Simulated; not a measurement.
`C[AsH]C[SiH3]` + `N[SiH3]` → `[SiH3]N[SiH3]` + `C[AsH]C` at 298.15 K and 1 bar (ligand exchange at the Si–C bond).

Computed with an electronic-structure code on PBE0-D4/def2-TZVP structures; ΔE is electronic, products minus reactants. CBS: MP2 limit from def2 TZ/QZ plus the TZ coupled-cluster correction, frozen cores. This one scheme is used for every species. For As outer-core shells are correlated without core-valence functions, which leaves a few kJ/mol of doubt a bond. Scalar relativity is left out up to krypton. One conformer a species, not always the lowest.

```
        species  CCSD(T)/CBS energy (Eh)  H − E (kJ/mol)  S (J/(mol·K))
`C[AsH]C[SiH3]`              -2605.60300           277.7          369.4
      `N[SiH3]`               -346.80422           145.7          264.3
`[SiH3]N[SiH3]`               -637.10515           192.6          335.6
      `C[AsH]C`              -2315.32263           231.9          309.2
```

H − E and S are ideal-gas, rigid-rotor, harmonic terms from PBE0-D4/def2-TZVP, for one conformer and one mirror image of each species. 1 Eh = 2625.50 kJ/mol, R = 8.31446 J/(mol·K).

Question: By hand: ΔE, ΔH, ΔS and ΔG.

Answer: ΔE = (-637.10515) + (-2315.32263) − (-2605.60300) − (-346.80422) = -0.02056 Eh = -54.0 kJ/mol. Δ(H − E) = 192.6 + 231.9 − 277.7 − 145.7 = 1.1, so ΔH = -52.9 kJ/mol. ΔS = 335.6 + 309.2 − 369.4 − 264.3 = 11.1 J/(mol·K). ΔG = -52.9 − 298.15 × (11.1)/1000 = -56.2 kJ/mol.

Question: By hand: the equilibrium constant, and the temperature at which ΔG would vanish if ΔH and ΔS stayed fixed.

Answer: log₁₀ K = −ΔG/(RT ln 10) = 9.8. ΔH and −TΔS have one sign here, so there is no such temperature.

The number of gas molecules stays the same, so ΔS is small and ΔH decides. A doubt of 5 kJ/mol in ΔE shifts log₁₀ K by 0.9 here. Other conformers and mirror images would add mixing entropy, several J/(mol·K) or more a flexible species. Modes under 60 cm⁻¹, often nearly free rotors, make the harmonic entropy too high. These are equilibria of isolated gas molecules and say nothing of rates. Largest T1 diagnostic: 0.011 (customary marks: 0.02 for closed shells, 0.045 for open ones).

ΔS is within the doubt of such terms, so its sign, and with it that verdict, could turn.

Wall times of runs on species here (7 to 13 atoms): PBE0-D4/def2-TZVP relaxation (4 runs), 4 to 64 s each; PBE0-D4/def2-TZVP vibrational analysis (4 runs), 15 s to 3.7 min each. They ran on 2 to 4 threads of Arm Neoverse V2 or virtual AMD Turin (where recorded). Some hosts were shared, and the program was a development build.
